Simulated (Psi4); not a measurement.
C4H3S (SMILES [c-]1cccs1), charge -1, singlet, at a GFN2-xTB geometry (a gas-phase anion, which may not be bound at this level); Psi4 with CCSD/STO-3G.

A correct input:

The Psi4 input:
```
memory 2 GB

molecule mol {
-1 1
S    -0.000828    0.052673    1.184693
C    -0.014587    1.382577   -0.007520
C     0.012791   -1.212093   -0.003802
C    -0.007513    0.738672   -1.228508
C     0.007464   -0.680177   -1.251335
H     0.023606   -2.243764    0.307910
H    -0.013331    1.310268   -2.157988
H     0.014035   -1.283140   -2.158023
}

set {
  basis sto-3g
  reference rhf
}

energy('ccsd')
print_variables()
```

It converges to -544.59253 Eh.

Edit:
```diff
   reference rhf
+  e_conv df
 }
```

Predict the outcome of the edited job.

An option was typed that Psi4 doesn't have. The program stops before any SCF cycle: `Fatal Error: E_CONV is not a valid option.`.

Edit:
```diff
 -1 1
-S    -0.000828    0.052673    1.184693
-C    -0.014587    1.382577   -0.007520
-C     0.012791   -1.212093   -0.003802
-C    -0.007513    0.738672   -1.228508
-C     0.007464   -0.680177   -1.251335
-H     0.023606   -2.243764    0.307910
-H    -0.013331    1.310268   -2.157988
-H     0.014035   -1.283140   -2.158023
+S    -0.00082766    0.05267305    1.18469317
+S    -0.00082766    0.05267305    1.18469317
+C    -0.01458724    1.38257716   -0.00751956
+C     0.01279089   -1.21209334   -0.00380212
+C    -0.00751256    0.73867156   -1.22850840
+C     0.00746439   -0.68017748   -1.25133482
+H     0.02360557   -2.24376413    0.30791021
+H    -0.01333077    1.31026799   -2.15798828
+H     0.01403491   -1.28314000   -2.15802336
 }
```

What happens when this is run?

The line of atom 1 was pasted twice. The program stops before any SCF cycle: `qcelemental.exceptions.ValidationError: Following atoms are too close: [(0, np.int64(1), np.float64(0.0))]`.

Edit:
```diff
-memory 2 GB
+memory 20 MB
```

What does the program do after this edit?

The memory is far too small. The program stops before any SCF cycle: `psi4.driver.p4util.exceptions.ValidationError: set_memory(): Requested 19.1 MiB (20.0 MB); minimum 250 MiB (263 MB). Please, sir, I want some more.`.

Edit:
```diff
   reference rhf
+  scf_type dff
 }
```

Predict the outcome of the edited job.

scf_type has a value that isn't offered. The program stops before any SCF cycle: `Fatal Error: DFF is not a valid choice`.
